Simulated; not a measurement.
Calculated with an electronic-structure code (gas phase, PBE0-D4/def2-TZVP geometries, no zero-point term in ΔE). CCSD(T)/CBS is the MP2 limit (def2-TZVPP, def2-QZVPP) plus CCSD(T) − MP2 in def2-TZVPP, frozen cores. DFT in def2-TZVPP. B3LYP here is the variant with VWN-RPA as its local correlation; programs differ in this. HSE06 is defined as in plane-wave codes. For Ge outer-core shells are correlated without core-valence functions, which leaves a few kJ/mol of doubt a bond. Scalar relativity is left out up to krypton. One conformer a species, not always the lowest.

Reaction (redistribution): `BN=CO` + `[SiH3][SiH2][GeH3]` → `B[SiH2][GeH3]` + `O/C=N/[SiH3]`

**Question.** Is it downhill or uphill in electronic energy at CCSD(T)/CBS, and by how much? (Best estimate.)

**Answer.** The calculation gave: Uphill: ΔE = +18.9 kcal/mol.

**Question.** What do these levels give: LDA (SPW92), BLYP-D4, r2SCAN-D4, B3LYP-D4, HSE06-D4, ωB97X-V, ωB97M-V, BHLYP, CAM-B3LYP, CCSD/def2-SVP, CCSD(T)/def2-TZVPP, MP2/def2-QZVPP? (Best estimate.)

**Answer.** The program gave: LDA (SPW92) 27.0, BLYP-D4 22.5, r2SCAN-D4 21.7, B3LYP-D4 21.5, HSE06-D4 22.7, ωB97X-V 19.4, ωB97M-V 19.6, BHLYP 19.1, CAM-B3LYP 20.8, CCSD/def2-SVP 23.4, CCSD(T)/def2-TZVPP 19.0, MP2/def2-QZVPP 18.4 kcal/mol.

**Question.** What do rigid-rotor, harmonic-oscillator terms from PBE0-D4/def2-TZVP frequencies (298.15 K, 1 bar) make of the CCSD(T)/CBS value? (An estimate is asked.)

**Answer.** Computed: ΔZPE = -0.5 kcal/mol, ΔH = +18.4 kcal/mol, ΔS = -2 J/(mol·K), ΔG = +18.5 kcal/mol.

Largest T1 diagnostic among the species: 0.015.

At CCSD(T), def2-SVP lies +5.2 kcal/mol from the extrapolated value and def2-TZVPP +0.0 kcal/mol. From BLYP to BHLYP (50 % exact exchange), in def2-TZVPP and without D4, ΔE moves by −3.5 kcal/mol.

Wall times of runs on species here (8 to 11 atoms): BLYP-D4/def2-TZVPP single point (4 runs), 1.9 to 3.1 s each; CCSD(T)/def2-SVP single point (4 runs), 3.1 to 5.5 s each; r2SCAN-D4/def2-TZVPP single point (4 runs), 4.1 to 6.5 s each; wB97M-V/def2-TZVPP single point (4 runs), 11 to 17 s each; PBE0-D4/def2-TZVP relaxation (4 runs), 19 to 60 s each; PBE0-D4/def2-TZVP vibrational analysis (4 runs), 1.8 to 2.6 min each. They ran on 2 to 4 threads of various Arm Neoverse processors. The hosts were shared with other jobs. The program was a development build.
